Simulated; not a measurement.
All-electron atom: neutral tennessine in [Rn] 5f14 6d9.5 7s2 7p5.5 (fractional occupations, a model configuration). Calculated with a radial shooting solver on a logarithmic mesh with Libxc functionals: Dirac Kohn-Sham, LDA (Slater exchange, Perdew-Wang correlation), spin-unpolarised, spherical densities, point nucleus; open shells are shared between the two j in proportion to 2j + 1.

Normalised radial functions P(r) = r R(r) (large component), r in bohr:

r,6d3/2
0.0006946,0.0001
0.0008151,0.0001
0.0009565,0.0001
0.001122,0.0002
0.001317,0.0003
0.001546,0.0004
0.001814,0.0005
0.002129,0.0007
0.002498,0.0010
0.002932,0.0014
0.00344,0.0020
0.004037,0.0028
0.004738,0.0039
0.00556,0.0055
0.006524,0.0078
0.007656,0.0110
0.008985,0.0156
0.01054,0.0220
0.01237,0.0308
0.01452,0.0428
0.01704,0.0588
0.02,0.0798
0.02347,0.1064
0.02754,0.1388
0.03232,0.1761
0.03792,0.2159
0.0445,0.2531
0.05222,0.2801
0.06129,0.2864
0.07135,0.2624
0.08372,0.1962
0.09825,0.0848
0.1153,-0.0622
0.1353,-0.2184
0.1588,-0.3415
0.1863,-0.3829
0.2187,-0.3063
0.2566,-0.1098
0.3011,0.1606
0.3534,0.4150
0.4147,0.5490
0.4866,0.4892
0.5711,0.2304
0.6702,-0.1587
0.7865,-0.5645
0.9229,-0.8759
1.083,-1.0248
1.271,-1.0032
1.492,-0.8538
1.75,-0.6423
2.054,-0.4299
2.41,-0.2561
2.829,-0.1350
3.319,-0.0624
3.895,-0.0249
4.571,-0.0084
5.364,-0.0023
6.295,-0.0005
7.387,-0.0001
8.669,0.0000
10.17,0.0000

6d3/2: eigenvalue -35.790 eV, 3 radial nodes at r = 0.108, 0.275, 0.630 bohr, <r> = 1.30 bohr, 90 % of the charge inside 1.89 bohr.

Timing: the calculation behind this took 0.31 s (wall time) on one thread (processor not recorded).
